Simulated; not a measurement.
Consider the ligand exchange at the Si–C bond: `C=C([SiH3])S` + `[OH][GeH]([F])[F]` → `[F][GeH]([F])[O][SiH3]` + `C=CS`.

Gas-phase electronic energies from the program, PBE0-D4/def2-TZVP geometries. CCSD(T)/CBS is the MP2 limit (def2-TZVPP, def2-QZVPP) plus CCSD(T) − MP2 in def2-TZVPP, frozen cores. This one scheme is used for every species. DFT in def2-TZVPP. For Ge outer-core shells are correlated without core-valence functions, which leaves a few kJ/mol of doubt a bond. Scalar relativity is left out up to krypton. One conformer a species, not always the lowest.

(1) Is it downhill or uphill in electronic energy at CCSD(T)/CBS, and by how much? (Estimate.)

(2) What do these levels give: BHLYP-D4, CAM-B3LYP-D4, BLYP, HF/def2-TZVPP, CCSD/def2-TZVPP, MP2/CBS(def2)? (Best estimate.)

Largest T1 diagnostic among the species: 0.012.

Results:

(1) The program gave: Downhill: ΔE = -0.98 eV.

(2) The program gave: BHLYP-D4 -1.09, CAM-B3LYP-D4 -1.04, BLYP -0.99, HF/def2-TZVPP -1.26, CCSD/def2-TZVPP -1.03, MP2/CBS(def2) -0.96 eV.

From BLYP to BHLYP (50 % exact exchange), in def2-TZVPP and without D4, ΔE moves by −0.13 eV. The D4 term adds +0.05 eV with B3LYP and +0.02 eV with PBE0; it sums over pairs of atoms, weighted by their polarisabilities, and B3LYP, whose exchange is more repulsive, gets the larger term. In def2-TZVPP, CCSD(T) changes the Hartree–Fock value by +0.27 eV (the triples alone add +0.05 eV) and MP2 changes it by +0.30 eV.

B3LYP here is the variant with VWN-RPA as its local correlation; programs differ in this.

Wall-clock times of runs on species here (6 to 10 atoms): PBE0-D4/def2-TZVPP single point (4 runs), 0.75 to 4.2 s each on 2 to 4 threads; B3LYP-D4/def2-TZVPP single point (4 runs), 0.9 to 6.5 s each on 2 to 4 threads; PBE0-D4/def2-TZVP relaxation (4 runs), 4.5 s to 1.7 min each on 2 to 4 threads; CCSD(T)/def2-QZVPP single point, 5.6 min on 4 threads. They ran on various AMD EPYC, Arm Neoverse and Intel Xeon processors (where recorded). Some hosts were shared with other jobs. The program was a development build.
